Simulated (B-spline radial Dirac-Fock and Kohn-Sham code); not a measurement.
## Core-level shifts of berkelium with charge state

Level of theory: Dirac-Fock energy differences between relaxed states, corrected for Breit and QED terms; an atomic code on a B-spline grid. Each ion is free and in its tabulated ground configuration. Correlation and solid-state effects are left out.

Reference: Bk⁶⁶⁺, [Ar] 3d10 4s2 4p1, with K 135907.0 eV, L1 29533.6 eV, L3 23695.8 eV, M4 8405.3 eV, M5 8164.2 eV, Kα1 (K-L3) 112211.2 eV, Kβ1 (K-M3) 126932.5 eV. Shifts from it, in eV (a dash: the subshell is empty, belongs to an open shell averaged over j, or its hole state is left out as unreliable):

| ion | configuration | K | L1 | L3 | M4 | M5 | Kα1 | Kβ1 |
| --- | --- | --- | --- | --- | --- | --- | --- | --- |
| Bk⁶⁷⁺ | [Ar] 3d10 4s2 | +137.5 | +122.8 | +121.9 | +108.8 | +108.0 | +15.54 | +32.66 |
| Bk⁶⁸⁺ | [Ar] 3d10 4s1 | +274.5 | +244.2 | +247.2 | +221.1 | +219.5 | +27.28 | +61.00 |
| Bk⁶⁹⁺ | [Ar] 3d10 | +418.5 | +370.7 | +373.3 | +334.1 | +331.6 | +45.20 | +95.77 |
| Bk⁷⁰⁺ | [Ar] 3d9 | +655.3 | +599.6 | +601.2 | – | – | +54.13 | +165.80 |

Over this range K (1s) moves by +655.3 eV and Kα1 by +54.1 eV: a line is a difference of two levels that shift in the same direction.

Values without a named source are computed, but for edge energies of neutral atoms, which are taken from tables.
